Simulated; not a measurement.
Lr, configuration [Rn] 5f14 6d2 7s1 (not the ground configuration). All-electron calculation, Dirac Kohn-Sham, PBE, spin-unpolarised, spherical densities, finite nucleus; open shells are shared between the two j in proportion to 2j + 1; Fermi nuclear charge, rms radius 5.95 fm (estimated from 0.836 A^(1/3) + 0.57 fm). Program: a radial shooting solver on a logarithmic mesh with Libxc functionals.

Normalised radial functions P(r) = r R(r) (large component), r in bohr:

```
   r/bohr * 6d5/2 (the largest magnitude, 0.521, reaches the edge; | marks zero)
0.0007958                             *
 0.001105                             *
 0.001533                             *
 0.002112                             *
 0.002932                             *
  0.00407                             *
 0.005604                             *
  0.00778                             *
   0.0108                             *
  0.01499                             *
  0.02065                             |*
  0.02866                             | *
  0.03979                             |  *
  0.05523                             |   *
  0.07606                             |    *
   0.1056                             |  *
   0.1466                            *|
   0.2035                       *     |
   0.2802                        *    |
    0.389                             |  *
     0.54                             |          *
   0.7436                             |     *
    1.032                     *       |
    1.433        *                    |
    1.989  *                          |
     2.74  *                          |
    3.803       *                     |
    5.279             *               |
    7.329                    *        |
    10.09                         *   |
    14.01                            *|
```

6d5/2: eigenvalue -1.088 eV, 3 radial nodes at r = 0.136, 0.351, 0.875 bohr, <r> = 3.68 bohr, 90 % of the charge inside 6.34 bohr.

Time and hardware: the run behind this needed 0.26 s of wall time on one thread (processor not recorded).
